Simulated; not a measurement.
Reactions of `CO[Si]OC`.

Calculated with an electronic-structure code (gas phase, PBE0-D4/def2-TZVP geometries, no zero-point term in ΔE). CCSD(T)/CBS adds triple-zeta CCSD(T) − MP2 to the extrapolated MP2 energy (def2 sets, frozen cores). Functionals use def2-TZVPP. B3LYP here is the variant with VWN-RPA as its local correlation; programs differ in this. For Br, Ga outer-core shells are correlated without core-valence functions, which leaves a few kJ/mol of doubt a bond. Scalar relativity is left out up to krypton. Each species was taken in one conformer, which may not be the lowest.

| reaction | HF/CBS(def2) (kcal/mol) | ωB97X-V (kcal/mol) | B3LYP-D4 (kcal/mol) |
| --- | --- | --- | --- |
| `CO[Si]OC` → `O=COC[SiH3]` | 30.1 | 27.9 | 31.4 |
| `CO[Si]OC` + `[SiH3]C[SiH2]Cl` → `CO[Si]Cl` + `CO[SiH2]C[SiH3]` | -1.4 | -0.7 | -1.2 |
| `CO[Si]OC` + `[CH3][Ga]([NH2])[Cl]` → `CO[Si]Cl` + `C[O][Ga]([CH3])[NH2]` | 18.7 | 15.5 | 15.2 |
| `CO[Si]OC` + `N[Si](F)(Cl)Cl` → `CO[Si]N` + `CO[Si](F)(Cl)Cl` | -4.2 | -3.0 | -2.1 |
| `CO[Si]OC` + `OC(Cl)Br` → `CO[Si]Br` + `COC(O)Cl` | -10.9 | -8.9 | -7.4 |
| `CO[Si]OC` + `CO[SiH](O)Cl` → `CO[SiH](Cl)OC` + `CO[Si]O` | -2.6 | -2.1 | -1.1 |
| `CO[Si]OC` + `C[Si]N` → `CO[Si]N` + `CO[Si]C` | 1.6 | 1.8 | 2.5 |

Q: Give the CCSD(T)/CBS values in the same order. (An estimate is asked.)

A: the program gave: 31.8, -1.1, 14.6, -3.5, -8.3, -2.2, 1.7 kcal/mol.

Largest T1 diagnostic: 0.015, for `O=COC[SiH3]`.

Wall-clock times of runs on species here (6 to 15 atoms): PBE0-D4/def2-TZVPP single point (18 runs), 1 to 14 s each on 2 to 4 threads, plus one NVIDIA H100 GPU for 3 of the runs; PBE0-D4/def2-TZVP vibrational analysis (14 runs), 47 s to 3.5 min each on 2 to 4 threads, plus one NVIDIA H100 GPU for one of the runs. They ran on various AMD EPYC and Arm Neoverse processors (where recorded). Some hosts and some GPUs were shared with other jobs. The program was a development build.
